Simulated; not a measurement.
The numbers below are computed, except where a source is named.
Dispersion coefficients C6 (hartree bohr^6) between ground-configuration atoms and ions, from the Casimir-Polder integral (3/pi) of alpha_A(iw) alpha_B(iw). Code: a radial shooting solver on a logarithmic mesh with Libxc functionals. Model: non-relativistic Kohn-Sham, LB94 model potential, spin-unpolarised, spherical densities, point nucleus. Response by self-consistent Sternheimer equations with the Hartree and adiabatic LDA kernel. For heavy and open-shell atoms this level of theory can miss by tens of per cent.

C6        K    Ca+   Sc2+   Ti3+    V4+    Cr5+    Mn6+    Fe7+    Co8+
K      1500
Ca+   658.1  311.2
Sc2+  85.93  48.24  13.14
Ti3+  49.65  28.72  8.725  5.934
V4+   33.11  19.43  6.257  4.321  3.182
Cr5+  23.74  14.05  4.698  3.281  2.435   1.876
Mn6+  17.80  10.60  3.641  2.564  1.916   1.484   1.179
Fe7+  13.77  8.245  2.890  2.049  1.539   1.197  0.9547  0.7758
Co8+  10.92  6.561  2.338  1.667  1.258  0.9821  0.7856  0.6402  0.5296

Static polarisabilities (bohr^3): K ([Ar] 4s1) 150.6, Ca+ ([Ar] 4s1) 51.03, Sc2+ ([Ar] 3d1) 4.232, Ti3+ ([Ar] 3d1) 2.257, V4+ ([Ar] 3d1) 1.453, Cr5+ ([Ar] 3d1) 1.020, Mn6+ ([Ar] 3d1) 0.7543, Fe7+ ([Ar] 3d1) 0.5774, Co8+ ([Ar] 3d1) 0.4537. The combination rule 2 Ca Cb / ((alpha_b/alpha_a) Ca + (alpha_a/alpha_b) Cb) gives 2.023 for Fe7+-Ti3+, against 2.049 from the integral.

Run times: 9 timed runs behind this took 0.38 to 0.52 s of wall time each (median 0.44 s), on one thread (processor not recorded).
